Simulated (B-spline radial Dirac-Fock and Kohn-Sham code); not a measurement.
**Sg⁵⁺: photoemission with Cu Kα (8047.8 eV) photons**

System: seaborgium as Sg⁵⁺, configuration [Rn] 5f14 6d1 (predicted ground configuration).

The run's input, task.json:

```json
{"items": [{
  "Z": 106,
  "q": 5,
  "cfg": [[1, 0, 2], [2, 0, 2], [2, 1, 6], [3, 0, 2], [3, 1, 6], [3, 2, 10], [4, 0, 2], [4, 1, 6], [4, 2, 10], [4, 3, 14], [5, 0, 2], [5, 1, 6], [5, 2, 10], [5, 3, 14], [6, 0, 2], [6, 1, 6], [6, 2, 1]],
  "A": 269,
  "rrms": 5.9666,
  "do": ["binding", "quiet", "photo", "scan"],
  "hv": [52.7, 80, 90.5, 191.0, 400, 600, 899.0, 2950.0, 4000, 7560.0, 8047.8, 10800.0, 12000, 40000, 96600.0, 150000]
}]}
```

Run with: `python xray_run.py task.json out`

Level of theory: Dirac-Hartree-Slater photoionisation with all multipoles and Dirac-Fock thresholds; a B-spline atomic structure program. The asymmetry parameter β is from the dipole term alone. Kinetic energies are from the vacuum level. Open shells are spread statistically over j, without multiplet splitting.

```tsv
subshell	electrons	binding (eV)	kinetic (eV)	σ (kb)	β
M3 (3p3/2)	4	6424.0	1623.8	32.0	1.13
M4 (3d3/2)	4	5699.8	2348.0	42.1	1.00
M5 (3d5/2)	6	5358.2	2689.6	54.0	1.18
N1 (4s)	2	2509.2	5538.6	2.84	1.50
N2 (4p1/2)	2	2283.6	5764.2	3.74	1.65
N3 (4p3/2)	4	1752.8	6295.0	9.15	1.61
N4 (4d3/2)	4	1403.3	6644.5	8.62	1.40
N5 (4d5/2)	6	1312.7	6735.1	11.1	1.36
N6 (4f5/2)	6	851.7	7196.1	3.18	1.02
N7 (4f7/2)	8	826.4	7221.4	3.79	0.97
O1 (5s)	2	665.8	7382.0	0.886	1.54
O2 (5p1/2)	2	567.8	7480.0	1.11	1.71
O3 (5p3/2)	4	425.8	7622.0	2.48	1.67
O4 (5d3/2)	4	281.7	7766.1	1.96	1.46
O5 (5d5/2)	6	260.7	7787.1	2.47	1.38
O6 (5f5/2)	6	93.97	7953.8	0.519	1.01
O7 (5f7/2)	8	90.36	7957.4	0.608	0.96
P1 (6s)	2	157.2	7890.6	0.203	1.56
P2 (6p1/2)	2	122.5	7925.3	0.225	1.72
P3 (6p3/2)	4	94.72	7953.1	0.451	1.68
P4 (6d3/2)	0.4	58.17	7989.6	0.0248	1.47
P5 (6d5/2)	0.6	56.32	7991.5	0.0310	1.37
```

Branching ratios of the spin-orbit partners (statistical value in brackets): 3d 1.28 (1.50), 4p 2.45 (2.00), 4d 1.28 (1.50), 4f 1.19 (1.33), 5p 2.24 (2.00), 5d 1.26 (1.50), 5f 1.17 (1.33), 6p 2.01 (2.00), 6d 1.25 (1.50).

Values without a named source are computed, but for edge energies of neutral atoms, which are taken from tables.
